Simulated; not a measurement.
Results of a calculation; reference values are marked as such.
All-electron atom: He+ in 1s1. Level of theory: scalar-relativistic Kohn-Sham, r2SCAN, spin-polarised, spherical densities, finite nucleus; open shells are filled with parallel spins first; meta-GGA in the generalised Kohn-Sham scheme; Gaussian nuclear charge, rms radius 1.6755 fm (a radial shooting solver on a logarithmic mesh with Libxc functionals).

Normalised radial functions P(r) = r R(r), r in bohr:

```
   r/bohr * 1s up (the largest magnitude, 1.04, reaches the edge; | marks zero)
    0.046 |            *
  0.05355 |              *
  0.06234 |                *
  0.07258 |                  *
  0.08449 |                     *
  0.09836 |                       *
   0.1145 |                          *
   0.1322 |                              *
    0.154 |                                 *
   0.1792 |                                     *
   0.2086 |                                        *
   0.2429 |                                            *
   0.2828 |                                               *
   0.3292 |                                                  *
   0.3832 |                                                    *
   0.4461 |                                                      *
   0.5194 |                                                      *
   0.6046 |                                                     *
   0.7039 |                                                  *
   0.8195 |                                               *
    0.954 |                                         *
    1.111 |                                   *
    1.293 |                            *
    1.505 |                     *
    1.752 |               *
     2.04 |          *
    2.375 |     *
    2.765 |   *
```

1s up: eigenvalue -43.215 eV, 0 radial nodes, <r> = 0.754 bohr, 90 % of the charge inside 1.34 bohr.

The calculation behind this needed 0.06 s (wall time) on one thread of Arm Neoverse N1. The host was shared with other jobs.
